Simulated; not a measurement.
Values are calculated unless marked as measured or tabulated.
Valence configurations of the polonium ion Po+. Level of theory: Dirac Kohn-Sham, PBEsol, spin-unpolarised, spherical densities, point nucleus; open shells fill j = l - 1/2 first (a radial shooting solver on a logarithmic mesh with Libxc functionals). Order these by energy: [Xe] 4f12 5d10 6s2 6p5; [Xe] 4f12 5d9 6s2 6p6; [Xe] 4f12 5d10 6s1 6p6; [Xe] 4f14 5d9 6p6; [Hg] 6p3; [Xe] 4f14 5d9 6s2 6p4; [Xe] 4f13 5d10 6s2 6p4; [Xe] 4f11 5d10 6s2 6p6; [Xe] 4f14 5d10 6p5; [Xe] 4f14 5d10 6s1 6p4.

Answer. From the lowest, in eV above it: [Hg] 6p3 0.000; [Xe] 4f14 5d10 6s1 6p4 12.742; [Xe] 4f14 5d10 6p5 25.844; [Xe] 4f14 5d9 6s2 6p4 29.335; [Xe] 4f14 5d9 6p6 57.127; [Xe] 4f13 5d10 6s2 6p4 175.55; [Xe] 4f12 5d10 6s2 6p5 371.16; [Xe] 4f12 5d10 6s1 6p6 386.26; [Xe] 4f12 5d9 6s2 6p6 411.67; [Xe] 4f11 5d10 6s2 6p6 587.45. NIST lists [Hg] 6p3 as the ground configuration; this level of theory agrees among the configurations tried. The energies are those of spherical spin-averaged densities, not of single terms.

Time and hardware: 10 timed runs behind this needed 0.2 to 0.21 s of wall time each (median 0.2 s), on one thread (processor not recorded).
